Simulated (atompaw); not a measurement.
**Scattering properties, PAW (atompaw) potential for actinium (Ac)**

actinium, PAW, made with atompaw 4.2.0.5 (PBE, scalar-relativistic). Core [Xe] 4f14 5d10, reference 6s2 6p6 6d1 7s2 7p0. Waves: 6s (bound): rc 2.35 bohr; 7s (bound): rc 3.00 bohr; 6p (bound): rc 3.00 bohr; 7p (bound, empty): rc 3.00 bohr; 6d (bound): rc 3.00 bohr; 6d channel at 0.4 Ry: rc 3.00 bohr; 5f channel at 0.4 Ry: rc 3.00 bohr; 5f channel at 2.15 Ry: rc 3.00 bohr. Local part: ultrasoft scheme with l = 4 at 0 Ry, radius 2.75 bohr. Core correction: smooth core density matched at 1.60 bohr. Augmentation charge: sinc compensation charge, radius 2.80 bohr; PAW radius 3.00 bohr; waves and projectors: custom polynom gramschmidtortho.

The phase is arctan(r·u′/u) with u = r·R(r), unwrapped; energies in Ry, scanned from -5 to 5 Ry. A pole is an energy at which the radial function vanishes at the test radius. The pseudo phase is shifted by a multiple of π to meet the all-electron one at the reference energy, and phase errors are pseudo minus all-electron; the curves can meet again beyond the range given. Levels narrower than the energy grid can be missing from the lists of poles.

```csv
channel,radius (bohr),reference energy (Ry),"poles, all-electron","poles, pseudo",unbroken range about the reference energy with phases within 0.05 rad,phase error 1 Ry above the reference energy (rad)
s,3.01,-0.29,"-2.87, 3.04","-2.87, 2.25",below 1.8,-0.034
p,3.01,-0.09,"-1.11, 4.83","-1.11, 4.28",below 1.7,-0.002
d,3.01,-0.17,1.14,1.14,below 3.4,-0.000
f,3.01,0.40,"0.26, 4.31","0.26, 4.69",above 0.1,+0.006
```

Phases in the d channel:

```
E (Ry)  all-electron  pseudo
 -5.00         1.415   1.415
 -4.52         1.406   1.406
 -4.04         1.395   1.395
 -3.56         1.382   1.381
 -3.08         1.364   1.364
 -2.60         1.341   1.341
 -2.12         1.308   1.308
 -1.64         1.257   1.257
 -1.16         1.160   1.160
 -0.68         0.906   0.905
 -0.20        -0.213  -0.213
  0.28        -1.242  -1.242
  0.76        -1.483  -1.483
  1.24        -1.589  -1.589
  1.72        -1.660  -1.661
  2.20        -1.728  -1.730
  2.68        -1.816  -1.821
  3.16        -1.973  -1.993
  3.64        -2.410  -2.537
  4.12        -3.661  -3.893
  4.60        -4.288  -4.379
```

Timing: the atompaw run behind this took 20 s (wall time) on one thread (processor not recorded).
